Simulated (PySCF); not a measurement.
# How the electrostatic solvation energy scales with the dielectric constant

System: HClO (SMILES OCl), singlet, geometry from GFN2-xTB. Level: HF/aug-cc-pVDZ (PySCF). Sums are taken with unrounded values, so a last digit can differ.

IEF-PCM at a fixed geometry gives E(solvent) - E(gas) = -4.84 kcal/mol in water (ε = 78.3553). Other solvents: acetonitrile (ε = 35.688), dichloromethane (ε = 8.93), chloroform (ε = 4.7113).

Q: Estimate the other solvents by scaling with f(ε) = (ε - 1)/(2ε + 1) (Onsager, for a dipole).

A: f = 0.4905 for water; each estimate is -4.84 × f(ε)/0.4905.
| solvent | f(ε) | estimate (kcal/mol) | IEF-PCM run (kcal/mol) |
|---|---|---|---|
| acetonitrile | 0.4793 | -4.73 | -4.71 |
| dichloromethane | 0.4205 | -4.15 | -4.06 |
| chloroform | 0.3561 | -3.51 | -3.38 |
The scaling leaves out higher multipoles, the cavity's shape and the solute's polarisation. Cavity and dispersion terms are in neither column.
